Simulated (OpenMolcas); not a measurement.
Pa4+ among 6 point charges of -1 e arranged as a trigonal prism (D3h), with a polar angle of 43.2° against the regular 49.1°.

| Property | Result |
| --- | --- |
| Program | OpenMolcas 26.06 |
| Method | CASSCF |
| Basis | ANO-RCC-VDZP [8s7p5d3f1g] |
| Scalar Hamiltonian | DKH2, point nucleus |
| Active space | 1 electron in 7 orbitals (5f) |
| State averaging | 2S+1 = 2 odd, 7 roots |
| Spin-orbit coupling | RASSI with atomic mean-field integrals over the reference wave functions |

All point charges move together. At R = 2.74 Å the width of the lowest J multiplet is 2124 cm-1, and at R = 3.23 Å it is 1286 cm-1.

Q: A third run gives 1546 cm-1. What distance was it run at?

A: With a power law R^-n the two known points give n = -ln(1286 / 2124) / ln(3.23 / 2.74) = 3.05. Then R = 2.74 × (2124 / 1546)^(1/3.05) = 3.041 Å. The run was at 3.04 Å, so the estimate is off by +0.001 Å.

Point charges carry no covalency, so the field is a model and not that of real ligands. No measured value stands beside these numbers.

Run times: 3 timed runs behind this took 2.8 to 6 s of wall time each, on one thread of Arm Neoverse N1 or Intel Xeon 6975P-C (Granite Rapids), where recorded. Launch command of the longest: `OMP_NUM_THREADS=1 MOLCAS_MEM=2252 MOLCAS_PROJECT=a pymolcas a.inp > a.log`. Some hosts were shared, so the times are rough.
